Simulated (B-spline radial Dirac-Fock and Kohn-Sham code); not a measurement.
Binding energies of Rn⁵⁴⁺

System: the Rn⁵⁴⁺ ion, configuration 1s2 2s2 2p6 3s2 3p6 3d10 4s2 4p2; nuclear rms radius 5.6915 fm (A = 222).

Input file task.json (cfg lists n, l and occupation; rrms is the nuclear radius in fm):

```json
{"items": [{
  "Z": 86,
  "q": 54,
  "cfg": [[1, 0, 2], [2, 0, 2], [2, 1, 6], [3, 0, 2], [3, 1, 6], [3, 2, 10], [4, 0, 2], [4, 1, 2]],
  "A": 222,
  "rrms": 5.6915,
  "do": ["binding"]
}]}
```

Command: `python xray_run.py task.json out`

The computed values come from a radial B-spline solver: Dirac-Fock ΔSCF + Breit + QED. The model has no electron correlation. Energies are counted from the vacuum level.

All terms are in eV, carry their sign (relaxation lowers the binding energy) and add up to the binding energy; ⟨r⟩ is the mean radius of the orbital in the initial state.

```
subshell  −ε (Koopmans)  relaxation    Gaunt  retardation      QED  binding energy  ⟨r⟩ (bohr)
       K       102146.0      -58.70  -420.31        39.77  -201.87        101504.9       0.015
      L1        21217.8      -22.02   -50.60         3.92   -32.14         21117.0       0.062
      L2        20507.4      -26.80   -84.65         8.44    -1.60         20402.8       0.051
      L3        17742.7      -22.46   -55.82        12.64    -3.92         17673.2       0.060
      M1         7407.6       -4.19   -11.18         0.97    -7.85          7385.4       0.159
      M2         7093.5       -5.08   -18.20         1.65    -0.63          7071.2       0.150
      M3         6434.6       -4.01   -11.92         2.81    -1.10          6420.3       0.166
      M4         5948.7       -5.63    -8.72         0.91     0.53          5935.7       0.144
      M5         5810.3       -5.15    -6.37         0.99     0.18          5800.0       0.148
      N1         3572.5       -0.45    -3.89         0.43    -2.62          3566.0       0.318
    N2,3         3296.9       -0.43    -4.72         0.93    -0.32          3292.4       0.335
```

For the deepest level, K (1s), the Breit terms make up -0.375 % of the binding energy, QED -0.199 % and orbital relaxation -0.058 %.

Going to the tabulated ground configuration of the next ion removes an electron from N2,3 (4p), computed at 3292.4 eV. NIST lists 3433 ± 5 eV as the ionisation energy of this species (theoretical), +140.59 eV from the computed value. Where a p, d or f shell is open in either ion the computed value averages over both j values and all terms, while the table refers to the lowest levels; that difference holds spin-orbit splitting (largest in heavy or highly charged ions), term energies where several electrons share open shells, and correlation, and it can reach 10 % or more.
